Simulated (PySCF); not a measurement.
## Core levels of `B[BH][SbH2]`, B$_{2}$H$_{5}$Sb

Structure with atom numbers: `[BH2:1][BH:2][SbH2:3]` (H(Xn): hydrogen on atom n).

Method: core levels at PBE0/pcJ-1 (dyall-v2z on Sb), no solvent, finite nuclei, structure from PBE0-D3(BJ)/def2-SVP; PySCF integrals, density fitting.

Spinor energies are not binding energies: they lack relaxation and carry the functional's self-interaction error, while the splittings of deep shells compare well with spectra.

Question: List the spinor energies −ε of Sb3 between 25 eV and 9 keV with their spin–orbit splittings (2c X2C, spin–orbit coupling included (SNSO)).

Answer: 
| shell | −ε (eV) | splitting (eV) |
| --- | --- | --- |
| 2s | 4641.3 |  |
| 2p1/2 | 4338.8 | 251.36 |
| 2p3/2 | 4087.4 |  |
| 3s | 920.3 |  |
| 3p1/2 | 796.4 | 46.89 |
| 3p3/2 | 749.5 |  |
| 3d3/2 | 531.5 | 9.60 |
| 3d5/2 | 521.9 |  |
| 4s | 155.52 |  |
| 4p1/2 | 113.09 | 8.70 |
| 4p3/2 | 104.39 |  |
| 4d3/2 | 36.92 | 1.27 |
| 4d5/2 | 35.65 |  |

Question: What binding energies does ΔSCF with one localised hole give?

Answer: 
| atom | line | binding energy (eV) | −ε less binding energy (eV) | partner line (eV) |
| --- | --- | --- | --- | --- |
| Sb3 | 3d5/2 | 533.02 | -11.11 | 3d3/2 542.62 |

−ε falls short of the binding energy where the functional's self-interaction lifts the orbital by more than relaxation lowers the ion. The partner line adds the orbital splitting. Absolute values are off by a few eV, shifts between compounds are better.

Timing: the PySCF run behind this (8 atoms in its input) took 59 s (wall time) on one thread of Arm Neoverse V2, with a peak memory of 1 GiB. The host was shared, so the time is rough.
